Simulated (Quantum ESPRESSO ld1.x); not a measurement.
Input file for ld1.x (Quantum ESPRESSO 7.5):

```
 &input
    zed=84.0,
    iswitch=1,
    rel=2,
    dft='BLYP',
    config='[Ne] 3s1',
    rel_dist='average',
    verbosity='high',
    lsmall=.true.,
    prefix='ld1',
    max_out_wfc=37,
    file_charge='ld1.rho',
 /
```

Command: `OMP_NUM_THREADS=1 ld1.x < ld1.in > ld1.out`

It prints, in part:

```
     Program LD1 v.7.5 starts

     --------------------------- All-electron run ----------------------------

     dirac relativistic calculation

     atomic number is 84.00
     dft =BLYP   lsd =0 sic =0 latt =0  beta=0.20 tr2=1.0E-14
     Exchange-correlation= BLYP
                           (   1   3   1   3   0   0   0)
     mesh =2131 r(mesh) = 100.40211 a.u. xmin = -8.00 dx = 0.00800
     1 Ry =  13.60569312 eV, c = 137.03599908

     n l j   nl                  e(Ry)          e(Ha)          e(eV)
     Spin orbit split results
     1 0 0.5 1S 1( 2.00)   -7360.580924481   -3680.290462240-100145.8052654
     2 0 0.5 2S 1( 2.00)   -1720.341030810    -860.170515405 -23406.4321321
     2 1 0.5 2P 1( 2.00)   -1680.078839338    -840.039419669 -22858.6371105
     2 1 1.5 2P 1( 4.00)   -1493.458531862    -746.729265931 -20319.5384764
     3 0 0.5 3S 1( 1.00)    -710.221253914    -355.110626957  -9663.0524302
     Averaged results
     1 0     1S 1( 2.00)   -7360.580924481   -3680.290462240-100145.8052654
     2 0     2S 1( 2.00)   -1720.341030810    -860.170515405 -23406.4321321
     2 1     2P 1( 6.00)   -1555.665301020    -777.832650510 -21165.9046878
     3 0     3S 1( 1.00)    -710.221253914    -355.110626957  -9663.0524302

     final scf error:  8.4E-15 reached in  17 iterations

     Etot =  -30186.547303 Ry,  -15093.273652 Ha, -410708.899053 eV

     Ekin =   37127.307557 Ry,   18563.653779 Ha,  505142.753106 eV
     Encl =  -69052.883877 Ry,  -34526.441938 Ha, -939512.347287 eV
     Eh   =    2078.361484 Ry,    1039.180742 Ha,   28277.548549 eV
     Exc  =    -339.332468 Ry,    -169.666234 Ha,   -4616.853421 eV

     normalization and overlap integrals

     s(1S/1S) =  1.000000  <r> =   0.0155  <r2> =    0.0003  r(max) =   0.0094
     LC norm =  0.89643026 + SC norm =  0.10356974 =  1.00000000
     s(2S/2S) =  1.000000  <r> =   0.0637  <r2> =    0.0049  r(max) =   0.0549
     LC norm =  0.97539543 + SC norm =  0.02460457 =  1.00000000
     s(2P/2P) =  1.000000  <r> =   0.0521  <r2> =    0.0034  r(max) =   0.0405
     LC norm =  0.97543754 + SC norm =  0.02456246 =  1.00000000
     s(2P/2P) =  1.000000  <r> =   0.0609  <r2> =    0.0045  r(max) =   0.0479
     LC norm =  0.97837821 + SC norm =  0.02162179 =  1.00000000
     s(3S/3S) =  1.000000  <r> =   0.1541  <r2> =    0.0272  r(max) =   0.1480
     LC norm =  0.99010704 + SC norm =  0.00989296 =  1.00000000

     LC charge = 10.59814633 + SC charge =  0.40185367 = 11.00000000

     ------------------------ End of All-electron run ------------------------
```

Run on one thread of a shared host, so times are rough (Intel(R) Xeon(R) Processor @ 2.60GHz): 0.49 s of CPU time, 0.87 s wall, 17 iterations on 2131 mesh points.
